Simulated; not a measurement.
Input:
A basis named .json is the Basis Set Exchange file of that set.

Input:
```yaml
crystal:
  periodic: [false, false, false]
  atoms:
    - {symbol: La, position_ang: [-0.00000000, -0.00000000, -0.23655829]}
    - {symbol: O, position_ang: [0.00000000, 0.00000000, 1.68547780]}
basis:
  gaussian:
    orbitals: def2-QZVPPD.json
    fitting: {mean_field: def2-universal-jkfit, correlation: def2-QZVPPD-RIFIT.json}
total_charge: 1
magnetization: {spin_polarized: false}
correlation: {method: mp2, electrons: outside_noble_gas}
```

**Question.** What final total energy does it print?

**Answer.** -106.20801 Eh (RI-MP2/def2-QZVPPD). The basis has 147 functions.

This state (charge 1, singlet) is run at the relaxed geometry of the species with charge 0 and multiplicity 2.
